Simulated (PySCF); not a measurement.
## Cost of property runs on `[NH]=[Ta]([F])([F])[F]`, F3HNTa

Geometry:
| atom | x (Å) | y (Å) | z (Å) |
| --- | --- | --- | --- |
| Ta1 | 0.085 | -0.045 | -0.475 |
| N2 | -0.192 | 0.069 | 1.251 |
| H3 | -0.353 | 0.130 | 2.249 |
| F4 | 1.947 | -0.063 | -0.748 |
| F5 | -0.719 | 1.458 | -1.273 |
| F6 | -0.705 | -1.644 | -1.073 |

Runs (PySCF with density-fitted X2C routines, SCF included, shared hosts):
| run | property | level | basis functions | hardware |
| --- | --- | --- | --- | --- |
| 1 | NMR shieldings | PBE0/pcJ-1 (dyall-v2z on Ta), spin–orbit X2C | 322 | 1 thread of an Intel Xeon Platinum 8488C, shared host |
| 2 | NMR shieldings | PBE0/pcJ-1 (dyall-v2z on Ta), non-relativistic | 322 | 1 thread of an Intel Xeon Platinum 8488C, shared host |
| 3 | NMR shieldings | PBE0/pcJ-1 (dyall-v2z on Ta), scalar X2C | 322 | 1 thread of an Intel Xeon Platinum 8488C, shared host |
| 4 | spin–spin couplings from atom 1 | PBE0/pcJ-1 (dyall-v2z on Ta), spin–orbit X2C | 322 | 1 thread of an Intel Xeon Platinum 8488C, shared host |
| 5 | spin–spin couplings from atom 1 | PBE0/pcJ-1 (dyall-v2z on Ta), non-relativistic | 322 | 1 thread of an Intel Xeon Platinum 8488C, shared host |

Task: Roughly how long does each take and how much memory does it need?

Result: 
| run | wall time | peak memory (GiB) | scalar SCF cycles | cycles in spinor form |
| --- | --- | --- | --- | --- |
| 1 | 5.2 min | 1.8 | 14 | 10 |
| 2 | 78 s | 1.4 | 19 | 0 |
| 3 | 78 s | 1.4 | 14 | 0 |
| 4 | 3.5 min | 1.3 | 14 | 10 |
| 5 | 2.5 min | 1.2 | 19 | 2 |

Times from shared hosts are rough. Couplings, EPR and core holes use the spinor form of the SCF at every level.
